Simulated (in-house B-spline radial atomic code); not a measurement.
How numerical settings move a run on Sg IV (Sg3+), [Rn] 5f14 6d3. Computed with a B-spline radial code for spherical atoms: Dirac-Kohn-Sham BLYP, spherical fractional occupations, Fermi nucleus of rms radius 5.96664 fm.

Command:
```bash
python run_scf.py task.json out
```
Settings of the sound reference run:
```
Z                106
electrons        103
configuration    [Rn] 5f14 6d3
hamiltonian      dirac
method           b88,lyp
spin_polarised   False
nucleus          fermi
rms_radius       5.966643
mass_number      269
atomic_mass      269.1285
speed_of_light   137.036
knot_spacing     0.22
spline_order     8
gauss_points     12
box_radius       16.22
max_iterations   70
damping          0.5
damped_steps     3
diis_vectors     10
tolerance        1e-08
start            Thomas-Fermi
```

Time taken, with all properties: 1.4 s on 1 thread of Arm Neoverse V2 (shared host).

It converges in 10 iterations to -40745.300511 hartree, with 6d5/2 at -28.301 eV. The other runs change the listed settings, some to values that make no sense; their results aren't properties of the atom or ion. Radii are in bohr (the nuclear one in fm), a minus after a letter asks for a j subshell, and «unchanged» means within 1e-8 hartree. The run stops when the residual is below 10 × tolerance × max(1, Z/10), or a noise floor if that is larger, and the energy moves by less than 1e-8 × √|E| hartree; so very loose and very tight tolerances often act alike.

| changed settings | outcome |
| --- | --- |
| electrons = 104, configuration = [Rn] 5f14 6d3 7s-1, max_iterations = 60 | stopped with error: j subshells need the Dirac Hamiltonian and l > 0 |
| box_radius = 4.87, max_iterations = 60, diis_vectors = 20 | converged in 10 iterations, energy +1.66e-02 hartree from the reference, 6d5/2 level +4.7e-01 eV (the program warns: 6d5/2 reaches the box edge; 6p1/2 reaches the box edge) |
| damped_steps = 0 | converged in 8 iterations, energy unchanged, 6d5/2 level +9.2e-07 eV |
| gauss_points = 4, box_radius = 8.11, max_iterations = 2 | not converged after 2 iterations, last residual 3.2e-01, last energy +6.29e-01 hartree from the reference |
| electrons = 111, configuration = [Rn] 5f14 6d3 8s2 8p6, max_iterations = 60 | converged in 13 iterations to -40745.2938 hartree, a different physical problem (warning: 8s1/2 has a positive eigenvalue: unbound, held by the box) |
| spline_order = 7 | converged in 10 iterations, energy -3.30e-06 hartree from the reference, 6d5/2 level -1.1e-06 eV |
| spline_order = 5 | converged in 10 iterations, energy +1.61e-03 hartree from the reference, 6d5/2 level -1.5e-05 eV |
| first_knot = 0.00283, max_iterations = 3 | not converged after 3 iterations, last residual 1.1e-01, last energy +1.72e+01 hartree from the reference |
| spline_order = 4 | converged in 10 iterations, energy +4.35e-02 hartree from the reference, 6d5/2 level -2.3e-04 eV |
| damped_steps = 8 | converged in 13 iterations, energy unchanged, 6d5/2 level +2.2e-05 eV |
| damping = 0.95 | converged in 10 iterations, energy unchanged, 6d5/2 level -2.9e-05 eV |
| spline_order = 6 | converged in 10 iterations, energy +6.50e-05 hartree from the reference, 6d5/2 level -1.3e-06 eV |
| damping = 0.2 | converged in 9 iterations, energy unchanged, 6d5/2 level +7.3e-06 eV |
| damped_steps = 30 | converged in 18 iterations, energy unchanged, 6d5/2 level +3.3e-06 eV |

Task: What happens with spline_order = 3?

Result: Converged in 10 iterations, energy +1.85e+00 hartree from the reference, 6d5/2 level -5.1e-03 eV.

Task: What happens with spline_order = 10?

Result: Converged in 10 iterations, energy +8.19e-06 hartree from the reference, 6d5/2 level -4.6e-07 eV.

Task: What happens with box_radius = 0.65, first_knot = 9.43e-07, max_iterations = 100, diis_vectors = 2, start = bare nucleus?

Result: Converged in 8 iterations, energy +2.06e+03 hartree from the reference, 6d5/2 level +3.6e+03 eV (the program warns: 6d5/2 has a positive eigenvalue: unbound, held by the box; 4d5/2 has a positive eigenvalue: unbound, held by the box).

Task: What happens with method = revtpss,revtpss?

Result: Stopped with error: meta-GGAs are not served with the Dirac Hamiltonian.
